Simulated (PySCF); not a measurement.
Geometries of 6 isomers of C5H8Si, from PySCF, PBE0-D3(BJ)/def2-SVP geometry optimisation, gas phase. One conformer each, no zero-point energy, no frequencies.

Question: Which is lowest in electronic energy at this level?
A.
```xyz
14
angstrom
C      1.696    0.400    2.051
C      0.950    0.273    1.102
C      0.064    0.124   -0.022
C      0.180    1.200   -1.088
C     -1.372   -0.355    0.313
Si    -0.355   -1.644   -0.554
H      2.361    0.510    2.887
H     -0.473    0.980   -1.947
H      1.212    1.280   -1.458
H     -0.118    2.180   -0.680
H     -1.593   -0.487    1.377
H     -2.173    0.161   -0.229
H      0.193   -2.782    0.221
H     -0.580   -1.885   -2.002
```
B.
```xyz
14
angstrom
C      2.190   -0.067    0.534
Si     0.393   -0.088    1.079
C     -0.638    1.357    0.467
C     -1.628    0.839   -0.291
C     -1.657   -0.634   -0.447
C     -0.687   -1.333    0.181
H      2.259    0.066   -0.556
H      2.688   -1.012    0.802
H      2.739    0.755    1.019
H      0.321   -0.247    2.567
H     -0.536    2.431    0.636
H     -2.394    1.448   -0.786
H     -2.444   -1.097   -1.053
H     -0.628   -2.422    0.126
```
C.
```xyz
14
angstrom
C      3.097    0.927   -0.274
C      2.290    0.704    0.774
C      1.050    0.011    0.715
C     -0.010   -0.587    0.697
C     -1.301   -1.240    0.642
Si    -2.658   -0.038    0.065
H      2.840    0.576   -1.277
H      4.037    1.469   -0.150
H      2.586    1.076    1.763
H     -1.587   -1.638    1.631
H     -1.281   -2.096   -0.054
H     -3.968   -0.759    0.022
H     -2.331    0.472   -1.298
H     -2.756    1.106    1.018
```
D.
```xyz
14
angstrom
C      3.537    0.574    0.272
C      2.323    0.058    0.270
C      1.154   -0.446    0.263
C     -0.064   -0.965    0.269
C     -1.214   -0.462    1.078
Si    -2.417    0.556    0.016
H      4.325    0.171   -0.373
H      3.795    1.420    0.917
H     -0.265   -1.811   -0.403
H     -0.869    0.174    1.908
H     -1.784   -1.303    1.510
H     -2.918   -0.276   -1.121
H     -1.722    1.759   -0.529
H     -3.583    0.988    0.848
```
E.
```xyz
14
angstrom
C      2.470   -0.734    0.789
C      0.986   -0.597    0.817
C      0.120   -1.561    1.204
C     -1.322   -1.241    1.174
C     -1.680   -0.005    0.763
Si    -0.088    0.886    0.355
H      2.950   -0.014    1.474
H      2.876   -0.521   -0.214
H      2.793   -1.746    1.080
H      0.451   -2.554    1.534
H     -2.048   -2.003    1.482
H     -2.720    0.319    0.711
H      0.044    1.282   -1.082
H      0.180    2.096    1.194
```
F.
```xyz
14
angstrom
C      3.003   -0.594    0.653
C      1.804   -0.565    0.824
C      0.360   -0.517    1.013
C     -0.324    0.560    0.187
C     -1.847    0.473    0.006
Si    -0.873    0.275   -1.573
H      4.066   -0.618    0.504
H     -0.065   -1.507    0.766
H      0.141   -0.361    2.086
H      0.048    1.568    0.410
H     -2.331   -0.418    0.425
H     -2.425    1.385    0.188
H     -0.741   -1.089   -2.142
H     -0.821    1.392   -2.548
```

Answer: B. That is `C[SiH]1C=CC=C1`, 5.8 kcal/mol below the next.

```tsv
SMILES	atoms numbered as above	E (Eh)	relative (kcal/mol)	relative (kJ/mol)	dipole (D)
C[SiH]1C=CC=C1	[CH3:1][SiH:2]1[CH:3]=[CH:4][CH:5]=[CH:6]1	-484.23036	0.0	0.0	0.62
CC1=CC=C[SiH2]1	[CH3:1][C:2]1=[CH:3][CH:4]=[CH:5][SiH2:6]1	-484.22111	5.8	24.3	0.60
C=CC#CC[SiH3]	[CH2:1]=[CH:2][C:3]#[C:4][CH2:5][SiH3:6]	-484.16037	43.9	183.8	0.52
C=C=C=CC[SiH3]	[CH2:1]=[C:2]=[C:3]=[CH:4][CH2:5][SiH3:6]	-484.14905	51.0	213.5	0.64
C#C[C@]1(C)C[SiH2]1	[CH:1]#[C:2][C@:3]1([CH3:4])[CH2:5][SiH2:6]1	-484.14235	55.2	231.1	0.98
C#CC[C@@H]1C[SiH2]1	[CH:1]#[C:2][CH2:3][C@@H:4]1[CH2:5][SiH2:6]1	-484.13655	58.9	246.3	0.68
```

As drawn, the lowest has a C=C bond outside aromatic rings, which the highest lacks; the highest has a three-membered ring and a C≡C bond, which the lowest lacks.

Time and hardware: 6 timed runs behind this (PBE0-D3(BJ)/def2-SVP geometry optimisation; inputs of 14 atoms) needed 29 to 85 s of wall time each (median 60 s), on one thread of various Arm Neoverse and Intel Xeon processors (where recorded). Some hosts were shared, so the times are rough.
